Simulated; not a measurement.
A set of 12 reactions (ligand exchange), with CCSD(T)/CBS values in kJ/mol:

```json
{"reaction": "`[F][In]([F])[SH]` + `O[SiH3]` → `[F][In]([SH])[O][SiH3]` + H–F", "ΔE": "2.5"}
{"reaction": "`[OH][GeH2][SeH]` + `N[SiH](O)Cl` → `[OH][GeH2][NH][SiH](O)Cl` + H₂Se", "ΔE": "28.7"}
{"reaction": "`CSBO[SiH3]` + `ClC[TeH]` → `[SiH3][Te]CCl` + `CSBO`", "ΔE": "28.9"}
{"reaction": "`[SiH3][SiH2][SiH2][GeH2][SiH2][GeH3]` + `[GeH3][SeH]` → `[SiH3][Se][GeH3]` + `[SiH3][SiH2][GeH2][SiH2][GeH3]`", "ΔE": "-57.6"}
{"reaction": "`O[SiH2]N[SiH2][SiH3]` + `[NH2][GeH2][OH]` → `O[SiH2][NH][GeH2][OH]` + `N[SiH2][SiH3]`", "ΔE": "-8.3"}
{"reaction": "`[SiH3][SiH2][SiH2][SiH2][GeH3]` + H₂S → `S[SiH2][GeH3]` + `[SiH3][SiH2][SiH3]`", "ΔE": "-36.3"}
{"reaction": "`[SiH3][SiH]1CCS1` + `N[SiH](N)O` → `N[SiH](N)O[SiH3]` + `C1CS[SiH2]1`", "ΔE": "-101.3"}
{"reaction": "`[SiH3]CCSS` + `[OH][GeH]([F])[F]` → `[F][GeH]([F])[O][SiH3]` + `CCSS`", "ΔE": "-107.4"}
{"reaction": "`[SiH3]CCSS` + `[OH][Sc]([F])[F]` → `[F][Sc]([F])[O][SiH3]` + `CCSS`", "ΔE": "-121.0"}
{"reaction": "`B[SiH](C)[SiH3]` + `[NH2][SbH][OH]` → `[OH][SbH][NH][SiH3]` + `B[SiH2]C`", "ΔE": "-53.5"}
{"reaction": "`OC(O)[SiH2][SiH3]` + `[OH][Ga]([OH])[Br]` → `[OH][Ga]([Br])[O][SiH3]` + `OC(O)[SiH3]`", "ΔE": "-96.7"}
{"reaction": "`C[SiH](C)[AlH2]` + `NC#C[SiH3]` → `[AlH2][NH]C#C[SiH3]` + `C[SiH2]C`", "ΔE": "-121.0"}
```

Computed with an electronic-structure code on PBE0-D4/def2-TZVP structures; ΔE is electronic, products minus reactants. CCSD(T)/CBS is the MP2 limit (def2-TZVPP, def2-QZVPP) plus CCSD(T) − MP2 in def2-TZVPP, frozen cores. This one scheme is used for every species. Functionals use def2-TZVPP. B3LYP here is the variant with VWN-RPA as its local correlation; programs differ in this. Elements past krypton have def2 core potentials. For Br, Ga, Ge, In, Sb, Sc, Se, Te outer-core shells are correlated without core-valence functions, which leaves a few kJ/mol of doubt a bond. Scalar relativity is left out up to krypton. Each species was taken in one conformer, which may not be the lowest.

(1) Give the mean, mean absolute and largest difference (level minus CCSD(T)/CBS, kJ/mol) for: PBE-D4, PBE0-D4, B3LYP-D4, B2PLYP, r2SCAN, PBE0, B3LYP, HF/def2-TZVPP, SCS-MP2/def2-TZVPP, CCSD/def2-TZVPP, CCSD(T)/def2-TZVPP, HF/def2-QZVPP, MP2/def2-QZVPP, MP2/CBS(def2). (Best estimate.)

The largest T1 diagnostic in the set is 0.017, for `[OH][Sc]([F])[F]` (customary mark 0.02).

CCSD(T)/CBS is a level of theory with its own doubt, and the functionals carry their triple-zeta basis error, so these figures describe this set and don't rank the functionals.

Answers

(1) The calculation gave: 
```tsv
level	mean	mean absolute	largest
PBE-D4	13.9	16.5	28.3
PBE0-D4	9.6	11.7	18.5
B3LYP-D4	2.6	2.8	12.2
B2PLYP	-1.6	5.1	11.0
r2SCAN	4.3	5.6	15.6
PBE0	8.4	10.7	18.3
B3LYP	0.7	6.0	19.0
HF/def2-TZVPP	-11.7	18.9	-30.6
SCS-MP2/def2-TZVPP	-5.5	6.7	-13.6
CCSD/def2-TZVPP	-1.3	3.1	7.3
CCSD(T)/def2-TZVPP	0.3	1.7	4.4
HF/def2-QZVPP	-12.7	20.4	-33.3
MP2/def2-QZVPP	-4.3	4.6	-10.6
MP2/CBS(def2)	-4.0	4.9	-9.9
```

Wall-clock times of runs on species here (2 to 20 atoms): PBE-D4/def2-TZVPP single point (46 runs), 0.2 to 6 s each on 2 to 6 threads, plus one NVIDIA H100 GPU for 7 of the runs; PBE0-D4/def2-TZVPP single point (46 runs), 0.15 to 8.5 s each on 2 to 6 threads, plus one NVIDIA H100 GPU for 7 of the runs; CCSD(T)/def2-QZVPP single point (4 runs), 0.75 to 20 s each on 2 threads, plus one NVIDIA H100 GPU for one of the runs; MP2/def2-QZVPP single point (42 runs), 3.1 to 86 s each on 2 to 6 threads, plus one NVIDIA H100 GPU for 8 of the runs; CCSD(T)/def2-TZVPP single point (45 runs), 0.25 s to 7.3 min each on 2 to 6 threads, plus one NVIDIA H100 GPU for 10 of the runs; PBE0-D4/def2-TZVP vibrational analysis (33 runs), 1.2 s to 4.4 min each on 2 to 4 threads, plus one NVIDIA H100 GPU for one of the runs. They ran on various AMD EPYC, Arm Neoverse and Intel Xeon processors (where recorded). Some hosts and some GPUs were shared, and the program was a development build.
